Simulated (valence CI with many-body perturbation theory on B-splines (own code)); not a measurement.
Results of a calculation; reference values are marked as such.
Bk XCII: what the settings do

Level of theory: relativistic CI+MBPT: four valence electrons over a frozen Dirac-Fock core [He], radial functions for each j: 6 s, 6 p, 5 d, 3 f, 1 g, with the one-electron correlation potential Σ1 (screened to all orders), the two-electron term Σ2, the three-electron term Σ3, Breit, model QED; selected single and double excitations, second order for the rest, scaled by the run's own slope (own B-spline code, finite nucleus).

The last digits are not significant, and no measured levels were compared; by estimate large intervals hold to a few tenths of a per cent, small ones and those within an open d or f shell to about a per cent.

The reference run has the lowest level (2s^2 2p1/2^2) J=0 and an ionisation energy of 35517.5 eV. Its largest variational space holds 7273 state functions.

Levels are named by their leading jj configuration (3d3/2^4 stands for four electrons in 3d with j = 3/2), which in mixed levels can hold well under half, so a name can repeat and another be missing. Letters in brackets count levels of one name in rising energy.

Changed runs:
A. factor on the speed of light 1 → 10; QED terms on → off
B. size limit of the variational space 10000 → 1500; orbitals per symmetry with explicit Σ2 and valence Breit (the others get mean screening factors) 5 → 7; second order for the rest on → off
C. three-electron term on → off
D. size limit of the variational space 10000 → 300; second order for the rest on → off (bad on purpose)

Excitation energies of the reference run in eV, and shifts in cm⁻¹:

```csv
Level,Reference,A,B,C,D
(2s^2 2p1/2 2p3/2) J=1,5200,-41782638,+3296,+879,+5121
(2s^2 2p1/2 2p3/2) J=2,5216,-41762978,+4416,+1154,+6512
(2s 2p1/2^2 2p3/2) J=2,5685,-44194136,+3428,+1522,+9833
(2s 2p1/2^2 2p3/2) J=1,5815,,+4502,+2552,+14202
(2s^2 2p3/2^2) J=2,10478,-83771313,+3565,+1836,+4002
(2s^2 2p3/2^2) J=0,10573,-84039422,+518,+2288,+2144
(2s 2p1/2 2p3/2^2) J=2 [a],10853,-84653587,+3010,+1785,+4977
(2s 2p1/2 2p3/2^2) J=3,10898,-84964091,+3038,+2143,+3299
(2s 2p1/2 2p3/2^2) J=0,11009,-85417098,+472,+2394,+2817
(2s 2p1/2 2p3/2^2) J=1 [a],11041,-85660156,+4069,+2951,+8807
(2s 2p1/2 2p3/2^2) J=2 [b],11044,,+3862,+3013,+8271
(2s 2p1/2 2p3/2^2) J=1 [b],11051,-85047611,+3858,+2715,+10938
Ionisation energy (eV),35517.5,-5905.2,+0.081,+0.29,-0.35
```

A blank means that the level has no clear partner in that run.

Cost: 5 timed runs behind this took 3.1 to 31 s of wall time each (median 8.8 s), on one thread of Arm Neoverse N1. The hosts were shared, so the times are rough.
